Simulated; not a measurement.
All-electron atom: neutral nickel in [Ar] 3d8 4s2 (the NIST ground configuration).

Method: non-relativistic Kohn-Sham, PBE, spin-polarised, spherical densities, point nucleus; open shells are filled with parallel spins first; computed with a radial shooting solver on a logarithmic mesh with Libxc functionals.

Energy parts (eV):
total: -41035.343
kinetic: 41004.917
electron-nucleus: -97942.428
Hartree: 17608.716
exchange-correlation: -1706.549

Orbitals (lengths in bohr, moments of r in powers of bohr; <r^-3> diverges for s and p1/2):
| orbital | occ. | eigenvalue (eV) | <r^-3> | <r> |
|---|---|---|---|---|
| 1s down | 1 | -8122.048 | - | 0.05483 |
| 1s up | 1 | -8122.048 | - | 0.05483 |
| 2s up | 1 | -963.2294 | - | 0.2484 |
| 2s down | 1 | -962.0805 | - | 0.2482 |
| 2p up | 3 | -840.7672 | 597.3 | 0.2167 |
| 2p down | 3 | -839.9173 | 598.2 | 0.2165 |
| 3s up | 1 | -109.0548 | - | 0.7491 |
| 3s down | 1 | -106.8019 | - | 0.7507 |
| 3p up | 3 | -71.6995 | 75.81 | 0.7815 |
| 3p down | 3 | -69.4843 | 75.16 | 0.7843 |
| 3d up | 5 | -10.1157 | 7.109 | 0.9887 |
| 3d down | 3 | -8.1278 | 6.858 | 1.026 |
| 4s up | 1 | -5.6818 | - | 2.815 |
| 4s down | 1 | -5.3524 | - | 2.890 |
| 4p up | 0 | -1.3101 | 1.897 | 4.299 |
| 4p down | 0 | -1.2131 | 1.670 | 4.473 |

The highest occupied level is 4s down at -5.352 eV. The spin density at the nucleus is 0.0067 e/bohr^3 (1s -0.0134, 2s -0.9958, 3s 0.5739, 4s 0.4420), a Fermi contact field of 0.351 T. For comparison, the ionisation energy in NIST's Atomic Spectra Database is 7.640 eV (measured). In exact Kohn-Sham theory the highest level is minus the ionisation energy, but local and semilocal functionals leave it too shallow, through self-interaction and a potential that decays too fast; potentials with the right tail come closer.

The run behind this took 0.12 s (wall time) on one thread (processor not recorded).
